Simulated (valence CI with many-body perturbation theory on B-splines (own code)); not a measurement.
**E1 transitions of Ac⁶⁺**

Calculated by configuration interaction combined with many-body perturbation theory (CI+MBPT): five valence electrons over a frozen Dirac-Fock core [Xe] 4f14 5d10, radial functions for each j: 11 s, 11 p, 10 d, 8 f, 5 g, 2 h, with the one-electron correlation potential Σ1, the two-electron term Σ2, the three-electron term Σ3, Breit, model QED; selected CI, second order for the rest, scaled by the run's own slope (own B-spline code, finite nucleus).

Against measured spectra of neutral and singly charged lanthanides and actinides this method errs by a few hundred cm⁻¹ within a configuration and by up to about 5,000 between configurations. No measured spectrum was set against this ion. As an estimate, levels hold to about 250 cm⁻¹ or 0.2 % of their energy and the worst to 1 %, as in measured heavy ions of charge 2 to 7; those with d or f electrons hold less well. Among the levels kept, up to 2300 cm⁻¹ of a level comes from second order outside the variational space, and about a tenth of that is noise between levels of different J, which matters for small intervals.

Lines 1 to 50 of 529 in falling wavelength, among levels below 49.001 eV, chosen from the strongest by gf and those to the six lowest levels. Wavelengths and rates use the calculated energies, so an error of 400 cm⁻¹ moves a line at 1202 nm by 4.8 % and its rate by three times that or more. Electric multipoles are in the length gauge, E1 and E2 with the static RPA response of the core. Weak lines are less certain than strong ones. Lines between different terms over intervals too small for the method are left out, as are lines whose strength nearly cancels. Where a level lies close to another of its J and parity, the split of strength between their lines is uncertain. The highest levels of a list are the least certain.

Levels are named by their leading jj configuration (3d3/2^4 stands for four electrons in 3d with j = 3/2), which in mixed levels can hold well under half, so a name can repeat and another be missing. Letters in brackets count levels of one name in rising energy.

```
λ vac (nm)                                Upper                                Lower   A (s⁻¹)  S (a.u.) with core polarisation  S without
      1202           (6s^2 6p1/2^2 7d5/2) J=5/2       (6s^2 6p1/2 6p3/2 7p3/2) J=7/2  7.05e+05                         3.63e+00   3.70e+00
     982.5       (5f5/2 6s^2 6p1/2 6d3/2) J=3/2           (6s^2 6p1/2^2 6f5/2) J=5/2  2.93e+06                         5.49e+00   5.56e+00
     863.1           (6s^2 6p1/2^2 7d3/2) J=3/2   (6s^2 6p1/2 6p3/2 7p3/2) J=5/2 [a]  1.72e+06                         2.19e+00   2.22e+00
     841.2           (6s^2 6p1/2^2 7d3/2) J=3/2           (6s^2 6p1/2^2 6f5/2) J=5/2  4.98e+06                         5.85e+00   5.93e+00
     615.2           (6s^2 6p1/2^2 7d5/2) J=5/2           (6s^2 6p1/2^2 6f7/2) J=7/2  2.82e+07                         1.94e+01   1.96e+01
     380.5   (5f7/2 6s^2 6p1/2 6d3/2) J=9/2 [c]           (6s^2 6p1/2^2 6f7/2) J=7/2  1.01e+07                         2.75e+00   2.86e+00
     261.4       (5f5/2 6s^2 6p1/2 6d3/2) J=9/2           (5f5/2^2 6s^2 6p1/2) J=9/2  2.15e+07                         1.90e+00   2.22e+00
     259.8   (5f5/2 6s^2 6p1/2 6d3/2) J=5/2 [a]           (5f5/2^2 6s^2 6p1/2) J=5/2  3.04e+07                         1.58e+00   1.83e+00
     259.5  (5f7/2 6s 6p1/2 6p3/2^2) J=11/2 [c]      (5f5/2 5f7/2 6s^2 6p1/2) J=13/2  3.59e+07                         3.72e+00   4.32e+00
     256.4   (5f7/2 6s^2 6p1/2 6d3/2) J=9/2 [a]   (5f5/2 5f7/2 6s^2 6p1/2) J=9/2 [a]  1.70e+07                         1.41e+00   1.64e+00
     255.0   (5f7/2 6s^2 6p1/2 6d3/2) J=9/2 [c]  (5f5/2 5f7/2 6s^2 6p1/2) J=11/2 [b]  1.09e+07                         8.92e-01   1.03e+00
     253.4       (5f7/2 6s^2 6p1/2 6d3/2) J=5/2       (5f5/2 5f7/2 6s^2 6p1/2) J=5/2  1.89e+07                         9.10e-01   1.05e+00
     252.3       (5f5/2 6s^2 6p1/2 6d5/2) J=9/2           (5f7/2^2 6s^2 6p1/2) J=9/2  9.80e+06                         7.76e-01   8.92e-01
     251.5       (5f5/2 6s 6p1/2 6p3/2^2) J=9/2   (5f5/2 5f7/2 6s^2 6p1/2) J=9/2 [b]  8.06e+06                         6.33e-01   7.36e-01
     247.8   (5f7/2 6s^2 6p1/2 6d3/2) J=7/2 [a]   (5f5/2 5f7/2 6s^2 6p1/2) J=7/2 [a]  2.03e+07                         1.22e+00   1.41e+00
     246.2  (5f7/2 6s 6p1/2 6p3/2^2) J=11/2 [b]          (5f7/2^2 6s^2 6p1/2) J=13/2  4.20e+07                         3.71e+00   4.33e+00
     245.1   (5f7/2 6s^2 6p1/2 6d3/2) J=7/2 [a]   (5f5/2 5f7/2 6s^2 6p1/2) J=9/2 [a]  2.00e+07                         1.16e+00   1.37e+00
     240.2      (5f7/2 6s 6p1/2 6p3/2^2) J=13/2          (5f7/2^2 6s^2 6p1/2) J=13/2  9.91e+06                         9.49e-01   1.11e+00
     239.3           (6s 6p1/2^2 6p3/2^2) J=5/2           (5f7/2 6s^2 6p1/2^2) J=7/2  3.25e+07                         1.32e+00   1.55e+00
     237.1      (5f7/2 6s^2 6p1/2 6d3/2) J=11/2  (5f5/2 5f7/2 6s^2 6p1/2) J=11/2 [a]  2.03e+07                         1.61e+00   1.87e+00
     237.0   (5f5/2 6s 6p1/2 6p3/2^2) J=7/2 [b]   (5f5/2 5f7/2 6s^2 6p1/2) J=9/2 [b]  1.60e+07                         8.38e-01   9.71e-01
     233.5       (5f7/2 6s^2 6p1/2 6d3/2) J=5/2   (5f5/2 5f7/2 6s^2 6p1/2) J=7/2 [a]  3.52e+07                         1.33e+00   1.54e+00
     231.3       (5f5/2 6s^2 6p1/2 6d3/2) J=3/2           (5f5/2^2 6s^2 6p1/2) J=5/2  3.00e+07                         7.34e-01   8.38e-01
     230.3   (6s^2 6p1/2 6p3/2 7p1/2) J=3/2 [a]          (6s^2 6p1/2 6p3/2 7s) J=1/2  6.89e+07                         1.66e+00   1.76e+00
     229.6   (6s^2 6p1/2 6p3/2 7p1/2) J=5/2 [a]      (6s^2 6p1/2 6p3/2 7s) J=3/2 [b]  7.78e+07                         2.79e+00   2.96e+00
     225.8   (6s^2 6p1/2 6p3/2 6d5/2) J=3/2 [a]   (5f7/2 6s^2 6p1/2 6p3/2) J=5/2 [a]  5.33e+07                         1.21e+00   1.42e+00
     225.6   (5f7/2 6s^2 6p1/2 6d3/2) J=7/2 [b]   (5f5/2 5f7/2 6s^2 6p1/2) J=9/2 [a]  3.73e+07                         1.69e+00   1.96e+00
     225.1   (5f7/2 6s^2 6p1/2 6d3/2) J=9/2 [b]  (5f5/2 5f7/2 6s^2 6p1/2) J=11/2 [a]  7.04e+07                         3.96e+00   4.60e+00
     222.5           (6s^2 6p1/2^2 6d3/2) J=3/2           (5f5/2 6s^2 6p1/2^2) J=5/2  1.10e+08                         2.39e+00   2.81e+00
     220.7   (5f5/2 6s^2 6p1/2 6d3/2) J=7/2 [a]           (5f5/2^2 6s^2 6p1/2) J=9/2  1.39e+08                         5.88e+00   6.80e+00
     217.5   (6s^2 6p1/2 6p3/2 6d3/2) J=1/2 [a]   (5f5/2 6s^2 6p1/2 6p3/2) J=3/2 [a]  9.93e+07                         1.01e+00   1.18e+00
     216.7   (6s^2 6p1/2 6p3/2 7p1/2) J=5/2 [b]      (6s^2 6p1/2 6p3/2 7s) J=3/2 [b]  8.35e+07                         2.52e+00   2.69e+00
     215.5   (6s^2 6p1/2 6p3/2 6d5/2) J=5/2 [a]   (5f7/2 6s^2 6p1/2 6p3/2) J=7/2 [b]  4.96e+07                         1.47e+00   1.72e+00
     214.1   (5f5/2 5f7/2 6s^2 6p1/2) J=3/2 [b]          (6s^2 6p1/2 6p3/2 7s) J=1/2  4.08e+07                         7.91e-01   8.41e-01
     208.8   (6s^2 6p1/2 6p3/2 7p1/2) J=5/2 [a]          (6s^2 6p1/2 6p3/2 7s) J=5/2  1.16e+08                         3.14e+00   3.32e+00
     208.5   (6s 6p1/2^2 6p3/2 6d3/2) J=3/2 [b]   (5f5/2 6s 6p1/2^2 6p3/2) J=5/2 [b]  6.02e+07                         1.08e+00   1.28e+00
     207.6       (6s^2 6p1/2 6p3/2 7p1/2) J=1/2      (6s^2 6p1/2 6p3/2 7s) J=3/2 [a]  3.01e+08                         2.66e+00   2.83e+00
     205.5           (6s^2 6p1/2^2 7p1/2) J=1/2              (6s^2 6p1/2^2 7s) J=1/2  4.80e+08                         4.12e+00   4.38e+00
     204.3   (5f5/2 6s^2 6p1/2 6d3/2) J=7/2 [b]           (5f5/2^2 6s^2 6p1/2) J=7/2  2.49e+07                         8.38e-01   9.63e-01
     203.9           (6s 6p1/2^2 6p3/2^2) J=5/2           (5f5/2 6s^2 6p1/2^2) J=5/2  2.49e+06                         6.25e-02   7.58e-02
     203.9  (5f7/2 6s 6p1/2 6p3/2^2) J=11/2 [c]          (5f7/2^2 6s^2 6p1/2) J=13/2  1.77e+07                         8.87e-01   1.01e+00
     203.1   (6s^2 6p1/2 6p3/2 6d3/2) J=3/2 [a]   (5f5/2 6s^2 6p1/2 6p3/2) J=5/2 [a]  8.60e+07                         1.42e+00   1.66e+00
     201.7   (5f5/2 5f7/2 6s^2 6p1/2) J=3/2 [c]      (6s^2 6p1/2 6p3/2 7s) J=3/2 [b]  4.86e+07                         7.87e-01   8.33e-01
     201.2   (6s^2 6p1/2 6p3/2 7p1/2) J=3/2 [a]      (6s^2 6p1/2 6p3/2 7s) J=3/2 [a]  1.73e+08                         2.78e+00   2.96e+00
     199.1   (6s^2 6p1/2 6p3/2 6d3/2) J=5/2 [a]   (5f5/2 6s^2 6p1/2 6p3/2) J=7/2 [a]  1.10e+08                         2.57e+00   2.97e+00
     198.5       (6s^2 6p1/2 6p3/2 6d3/2) J=7/2   (5f7/2 6s^2 6p1/2 6p3/2) J=9/2 [a]  9.85e+07                         3.04e+00   3.51e+00
     198.0   (6s^2 6p1/2 6p3/2 7p1/2) J=5/2 [b]          (6s^2 6p1/2 6p3/2 7s) J=5/2  1.45e+08                         3.32e+00   3.52e+00
     196.8   (6s^2 6p1/2 6p3/2 6d5/2) J=7/2 [a]   (5f7/2 6s^2 6p1/2 6p3/2) J=9/2 [b]  1.05e+08                         3.17e+00   3.66e+00
     196.1   (5f5/2 6s^2 6p1/2 6d3/2) J=5/2 [b]           (5f5/2^2 6s^2 6p1/2) J=7/2  9.24e+07                         2.06e+00   2.38e+00
     195.8       (6s 6p1/2^2 6p3/2 6d3/2) J=1/2       (5f5/2 6s 6p1/2^2 6p3/2) J=1/2  9.06e+07                         6.72e-01   8.06e-01
```

The run behind this took 15 min of wall time on one thread of Intel Xeon at 2.3 GHz. The host was shared, so the time is rough.
